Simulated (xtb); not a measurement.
BrPb (SMILES [Br][Pb]), doublet, at a GFN2-xTB geometry (such geometries of metal compounds can be far from the true shape) (the spin is typed, not shown lowest); GFN2-xTB (xtb).

This input is right and runs as meant.

Input for xtb:
```
$ xtb mol.xyz --gfn 2 --chrg 0 --uhf 1 --json

# file mol.xyz
2

Pb    -0.00000000    -0.00000000    -0.78589737
Br     0.00000000     0.00000000     1.84124527
```

It converges to -6.41139 Eh.

Edit:
```diff
-$ xtb mol.xyz --gfn 2 --chrg 0 --uhf 1 --json
+$ xtb mol.xyz --gfn 2 --chrg 0 --uhf 2 --json
```

Question: What does the program do after this edit?

Answer: --uhf was given the multiplicity, not the number of unpaired electrons. The program accepts it and gives the same energy as the correct input, -6.41139 Eh, so here the slip does no harm.

Edit:
```diff
 2
-
```

Question: Predict the outcome of the edited job.

Answer: The XYZ file lacks its comment line. The program stops before any SCF cycle: `-1- Error: Atom number missmatch in xyz file`.

Edit:
```diff
-Pb    -0.00000000    -0.00000000    -0.78589737
+Pb    0.00000000    0.00000000    0.65903108
```

Question: What does the program do after this edit?

Answer: Atom 1 was placed far too close to atom 2. The run ends without an error, but with the wrong result: 18.44862 Eh against -6.41139 Eh for the correct input (24.86 Eh). Signs: gradient norm 110.988 Eh/bohr in place of 0.000 Eh/bohr.

Edit:
```diff
-$ xtb mol.xyz --gfn 2 --chrg 0 --uhf 1 --json
+$ xtb mol.xyz --gfn 2 --uhf 1 --json
+# file .CHRG
+1
+
```

Question: What happens when this is run?

Answer: A .CHRG file left from another job sets the charge, as no --chrg was typed. The run ends without an error, but with the wrong result: -6.00479 Eh against -6.41139 Eh for the correct input (255.1 kcal/mol). Signs: gap 2.41 eV in place of 0.00 eV; gradient norm 0.036 Eh/bohr in place of 0.000 Eh/bohr.
